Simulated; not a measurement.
Reactions of CH8NSbSi (`[CH3][Sb]([NH2])[SiH3]`).

Isolated molecules relaxed with PBE0-D4/def2-TZVP; ΔE leaves out vibrations. CBS: MP2 limit from def2 TZ/QZ plus the TZ coupled-cluster correction, frozen cores. This one scheme is used for every species. Elements past krypton have def2 core potentials. For Sb, Te outer-core shells are correlated without core-valence functions, which leaves a few kJ/mol of doubt a bond. One conformer a species, not always the lowest.

(1) Order these by ΔE at CCSD(T)/CBS, lowest first. (Estimate.)
A. `[CH3][Sb]([NH2])[SiH3]` + `N[SiH](N)O` → `N[SiH](N)O[SiH3]` + `[CH3][SbH][NH2]`
B. `[CH3][Sb]([NH2])[SiH3]` + `S[SiH2]S` → `[SiH3]S[SiH2]S` + `[CH3][SbH][NH2]`
C. `[CH3][Sb]([NH2])[SiH3]` + `C#CO` → `C#COC` + `[NH2][SbH][SiH3]`
D. `[CH3][Sb]([NH2])[SiH3]` + `ClC[TeH]` → `[SiH3]C(Cl)[TeH]` + `[CH3][SbH][NH2]`
E. `[CH3][Sb]([NH2])[SiH3]` + H–F → `CF` + `[NH2][SbH][SiH3]`
F. `[CH3][Sb]([NH2])[SiH3]` + `C[NH][AlH][OH]` → `C[NH][AlH][O][SiH3]` + `[CH3][SbH][NH2]`
G. `[CH3][Sb]([NH2])[SiH3]` + `COC=O` → `O=COC[SiH3]` + `[CH3][SbH][NH2]`
H. `[CH3][Sb]([NH2])[SiH3]` + `[SiH3]OBS` → `[CH3][Sb]([NH2])[SH]` + `[SiH3]BO[SiH3]`

Largest T1 diagnostic: 0.015, for `O=COC[SiH3]`.

## Answers

(1) F (-0.85 eV), A (-0.77 eV), B (-0.35 eV), D (+0.26 eV), G (+0.53 eV), H (+0.64 eV), C (+0.74 eV), E (+0.91 eV).

Wall-clock times of runs on species here: PBE0-D4/def2-TZVP vibrational analysis (12 runs), 1.2 s to 4.4 min each. They ran on 2 to 4 threads of various Arm Neoverse and Intel Xeon processors (where recorded). Some shared hosts; development build.
